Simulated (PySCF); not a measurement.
Molecule: SMILES C[C@H](N)C/C=C/Cl, C5H10ClN.

Bonds (- single, = double, # triple, : aromatic): C1-C2, C2-N3, C2-C4, C4-C5, C5=C6, C6-Cl7. C1 carries H8, H9, H10; C2 carries H11; N3 carries H12, H13; C4 carries H14, H15; C5 carries H16; C6 carries H17. Stereochemistry as in C[C@H](N)C/C=C/Cl. H15 is pro-R; H14 is pro-S.

Frames of a GFN2-xTB Langevin trajectory at 300 K; GIAO PBE0/pcSseg-1 shieldings in PySCF 2.14, gas phase, non-relativistic; equivalent atoms averaged within each frame.

δ = σ(ref) − σ, references computed at the same level: TMS for ¹³C (σref 186.93) and ¹H (σref 31.72); NH3 for ¹⁵N (σref 267.73); ³⁵Cl (σref 949.78) against HCl. The references are static minima.

How do the shifts (ppm) fluctuate along the trajectory?

Answers


```
         time (fs)     C5     C6    C2    C4    C1    N3  Cl7   H16   H17   H14
               250  156.1  127.0  51.9  49.0  34.0  59.0  189  7.02  5.74  3.05
               425  140.7  125.6  59.6  50.8  27.2  73.5  179  5.83  5.39  2.31
               625  142.6  141.8  46.5  44.8  29.8  55.2  269  6.30  6.95  3.48
               800  137.8  132.4  51.8  54.0  26.1  61.4  238  5.50  6.19  3.34
              1000  140.8  126.4  49.1  44.9  31.8  42.2  224  6.89  6.31  2.63
    mean of frames  143.6  130.6  51.8  48.7  29.8  58.2  220  6.31  6.11  2.96
standard deviation    7.2    6.8   4.9   3.9   3.3  11.3   37  0.66  0.60  0.49
```

5 frames give an uncertainty of the mean of about the standard deviation over 2.2 at best, since frames this close in time may not be independent; classical motion lacks zero-point vibration, and the reference would need the same averaging.

Run times: 5 timed runs behind this (PBE0/pcSseg-1 NMR shielding; inputs of 17 atoms) took 21 to 30 s of wall time each (median 22 s), on one thread of Arm Neoverse V1. The hosts were shared with other jobs.
